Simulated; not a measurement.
The gradient vanishes at this geometry of BeH2.

```xyz
3

Be    -0.0002     0.0002     0.0002
H      0.5413    -0.7366     0.9765
H     -0.5411     0.7364    -0.9768
```
Charge 0, spin multiplicity 1.

### Question
A frequency calculation with r2SCAN/def2-TZVP, unrestricted as run follows. What does it show?

### Answer
Minimum. Vibrational wavenumbers (cm⁻¹): 711, 711, 2006, 2224. No other multiplicity that converged ends lower. At this point <S²> = 0.00.
